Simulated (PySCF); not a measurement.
**TDDFT excited states: C5H8AlF3N2**

Al(IMe)F3, C5H8AlF3N2.
SMILES: `Cn1cc[n+](C)[c-]1->[Al]([F])([F])[F]`

Method used: TDDFT B3LYP/def2-SVPD, vertical, gas phase, core orbitals frozen in the response (PySCF). One conformer (not necessarily the lowest) at the PBE0-D3(BJ)/def2-SVP geometry, without solvent, vibrations or thermal averaging.

```tsv
state	E (eV)	ν̃ (cm⁻¹)	f	main configurations (H = HOMO, L = LUMO)
S1	6.29	50730	0.139	H→L (91%)
S2	6.67	53830	0.031	H→L+1 (70%), H-1→L (28%)
S3	6.80	54840	0.020	H→L+2 (97%)
S4	7.06	56950	0.017	H-2→L (98%)
S5	7.39	59600	0.0020	H→L+3 (98%)
S6	7.55	60930	0.033	H→L+4 (69%), H-2→L+1 (10%)
S7	7.57	61020	0.056	H-2→L+1 (62%), H→L+4 (17%), H-1→L (11%)
S8	7.59	61220	0.131	H-3→L (34%), H-1→L (26%), H-2→L+1 (24%)
S9	7.60	61340	0.166	H-1→L+1 (83%)
S10	7.67	61840	0.208	H-3→L (61%), H-1→L (23%), H→L+1 (9%)
S11	7.92	63870	0.0007	H-1→L+2 (94%)
S12	7.94	64030	0.036	H-5→L (75%), H-4→L (15%)
S13	7.99	64430	0.0067	H-4→L (82%), H-5→L (15%)
S14	8.19	66090	0.0006	H→L+5 (72%), H→L+6 (16%), H→L+8 (10%)
S15	8.26	66590	0.0009	H-3→L+1 (69%), H-6→L (29%)
```

Triplets (Tamm–Dancoff): T1 4.81 eV, H→L (96%); T2 4.85 eV, H→L+1 (95%); T3 5.92 eV, H-1→L (96%); T4 6.14 eV, H-2→L (91%).

The lowest singlet lies at 6.29 eV (197 nm, vacuum ultraviolet) and is of moderate strength; its leading configuration is HOMO→LUMO (91%). The strongest level in the table is S10 at 7.67 eV (162 nm, f = 0.208). Löwdin shares by element: HOMO carbon 70% or more, nitrogen 10% or more (atoms not listed hold the other 19%); LUMO nitrogen 37%, carbon 35% or more, aluminium 7% (atoms not listed hold the other 21%). The oscillator strengths of these states sum to 0.848; summed over the whole spectrum of an exact calculation they would give the number of electrons, 92 (Thomas–Reiche–Kuhn). Orbital energies (eV): HOMO-3 -9.57, HOMO-2 -9.21, HOMO-1 -8.96, HOMO -7.88, LUMO -1.05, LUMO+1 -0.70, LUMO+2 -0.15. The listed states span 1.97 eV, and the widest gap between neighbours is 0.38 eV (S1 to S2). No computed singlet lies in the visible range (380 to 750 nm); the lowest, at 197 nm, stands 3.03 eV above its violet end (3.26 eV). Only the lowest 15 singlets were computed, as vertical energies without vibronic structure.

Hardware: an Intel Xeon 6975P-C with 2 threads, shared host with 192 logical CPUs at a one-minute load of 122. Cost: 64 s wall, 2.4 min CPU (grids of density and orbitals included), 1.9 GiB resident at most.
